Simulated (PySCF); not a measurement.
# Rf⁷⁸⁺ (rutherfordium, charge +78) across methods

[Ar] 3d8, high-spin 3F determinant. All numbers are calculated (PySCF 2.14, the non-relativistic Hamiltonian (point nucleus), in an uncontracted even-tempered set (16 s from 28 bohr⁻², ratio 2.5; 10 p from 37 bohr⁻², ratio 2.5; 7 d from 37 bohr⁻², ratio 2.5; 4 f from 140 bohr⁻², ratio 2.7; 3 g from 210 bohr⁻², ratio 2.7)).

```json
{"method": "PBE", "E (hartree)": "-27947.06", "mean ε 3p β (eV)": "-10985.0", "mean ε 3d α (eV)": "-10503.8", "mean ε 3d β (eV)": "-10488.4", "Σ⟨r²⟩ (bohr²)": "0.3298", "⟨S²⟩": "2.000"}
{"method": "LDA", "E (hartree)": "-27934.54", "mean ε 3p β (eV)": "-10982.6", "mean ε 3d α (eV)": "-10502.1", "mean ε 3d β (eV)": "-10485.0", "Σ⟨r²⟩ (bohr²)": "0.3300", "⟨S²⟩": "2.000"}
{"method": "UHF", "E (hartree)": "-27947.36221", "mean ε 3p β (eV)": "-11094.8", "mean ε 3d α (eV)": "-10612.5", "mean ε 3d β (eV)": "-10591.0", "Σ⟨r²⟩ (bohr²)": "0.3297", "⟨S²⟩": "2.000"}
{"method": "BP86", "E (hartree)": "-27949.39", "mean ε 3p β (eV)": "-10986.2", "mean ε 3d α (eV)": "-10504.3", "mean ε 3d β (eV)": "-10489.4", "Σ⟨r²⟩ (bohr²)": "0.3298", "⟨S²⟩": "2.000"}
{"method": "PBE0", "E (hartree)": "-27947.51", "mean ε 3p β (eV)": "-11013.1", "mean ε 3d α (eV)": "-10531.5", "mean ε 3d β (eV)": "-10514.6", "Σ⟨r²⟩ (bohr²)": "0.3298", "⟨S²⟩": "2.000"}
{"method": "M06", "E (hartree)": "-27947.61", "mean ε 3p β (eV)": "-11015.7", "mean ε 3d α (eV)": "-10536.2", "mean ε 3d β (eV)": "-10517.0", "Σ⟨r²⟩ (bohr²)": "0.3297", "⟨S²⟩": "2.000"}
{"method": "r2SCAN", "E (hartree)": "-27948.49", "mean ε 3p β (eV)": "-10997.2", "mean ε 3d α (eV)": "-10514.6", "mean ε 3d β (eV)": "-10499.4", "Σ⟨r²⟩ (bohr²)": "0.3297", "⟨S²⟩": "2.000"}
```

A non-relativistic calculation at this Z misses sizeable relativistic shifts. Spin-orbit coupling is strong in this species (close to jj coupling), so the high-spin LS determinant is a model state, not a physical level.
